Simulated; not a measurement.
`C[SiH2]OP` and `C[SiH2][O][GeH2][CH3]` differ in one atom or group.

PBE0-D4/def2-TZVP geometries, multiplicity 1. Each molecule was computed in one conformer, which needn't be the lowest.

Scalar relativity is left out up to krypton.

```tsv
property	`C[SiH2]OP`
HOMO–LUMO gap (PBE/def2-TZVPP) / eV	4.68
LUMO energy (PBE/def2-TZVPP) / eV	-1.23
size of the dipole moment (PBE/def2-TZVPP) / D	0.82
HOMO–LUMO gap (ωB97M-V/def2-TZVPP) / eV	10.95
LUMO energy (ωB97M-V/def2-TZVPP) / eV	1.57
HOMO–LUMO gap (B3LYP/def2-TZVPP) / eV	6.44
```

Problem. Give the same properties after the change, and the shifts. (Best estimate.)

Solution. Computed: 
```tsv
property	`C[SiH2][O][GeH2][CH3]`	shift
HOMO–LUMO gap (PBE/def2-TZVPP) / eV	6.15	1.47
LUMO energy (PBE/def2-TZVPP) / eV	-0.48	0.75
size of the dipole moment (PBE/def2-TZVPP) / D	1.94	1.12
HOMO–LUMO gap (ωB97M-V/def2-TZVPP) / eV	12.47	1.52
LUMO energy (ωB97M-V/def2-TZVPP) / eV	2.16	0.59
HOMO–LUMO gap (B3LYP/def2-TZVPP) / eV	8.01	1.57
```

With PBE0 the HOMO falls by 0.90 eV and the LUMO rises by 0.70 eV, so the gap widens by about 1.60 eV. PBE moves the HOMO by -0.72 eV and ωB97M-V by -0.94 eV. Dipoles are sizes alone; their direction can turn.

B3LYP here is the variant with VWN-RPA as its local correlation; programs differ in this.

Positive LUMOs are unbound, so they and the gaps depend on the basis.

Wall-clock times of runs on species here (11 to 15 atoms): PBE0-D4/def2-TZVPP single point (2 runs), 2.6 to 6 s each on 2 to 4 threads, plus one NVIDIA H100 GPU for one of the runs; PBE0-D4/def2-TZVP relaxation (2 runs), 44 to 85 s each on 2 to 4 threads, plus one NVIDIA H100 GPU for one of the runs. They ran on AMD EPYC 7R13 or Arm Neoverse V1. The hosts and some GPUs were shared, and the program was a development build.
